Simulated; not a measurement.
Consider the silylene formation by 1,1-elimination: `CS[SiH](C)Cl` → `CSC` + `[SiH]Cl`.

Computed with an electronic-structure code on PBE0-D4/def2-TZVP structures; ΔE is electronic, products minus reactants. CCSD(T)/CBS is the MP2 limit (def2-TZVPP, def2-QZVPP) plus CCSD(T) − MP2 in def2-TZVPP, frozen cores. This one scheme is used for every species. Functionals use def2-TZVPP. One conformer a species, not always the lowest.

```
    level  ΔE (eV)
   PBE-D4     3.23
revPBE-D4     3.20
  PBE0-D4     3.38
  ωB97X-V     3.35
```

**Question.** What does CCSD(T)/CBS give? (An estimate is asked.)

**Answer.** Computed: +3.29 eV. The listed levels differ from it by -0.06, -0.09, 0.09, 0.06 eV.

Largest T1 diagnostic among the species: 0.013.

Leaving LDA and LC-ωPBE aside and taking each functional with its dispersion term where it has one, the values, not all of them listed here, spread over 0.50 eV, from BLYP-D4 to r2SCAN0-D4. LDA lies +0.38 eV from PBE without D4. From BLYP to BHLYP (50 % exact exchange), in def2-TZVPP and without D4, ΔE moves by +0.39 eV.

CCSD(T)/CBS has its own doubt, a few kJ/mol and more with outer-core shells, so smaller differences from it don't rank the levels.

Wall times of runs on species here (3 to 12 atoms): BLYP-D4/def2-TZVPP single point (3 runs), 1.2 to 2.7 s each; PBE0-D4/def2-TZVP vibrational analysis (3 runs), 11 s to 3.5 min each. They ran on 2 to 4 threads of Arm Neoverse V1 (where recorded). Some hosts were shared with other jobs. The program was a development build.
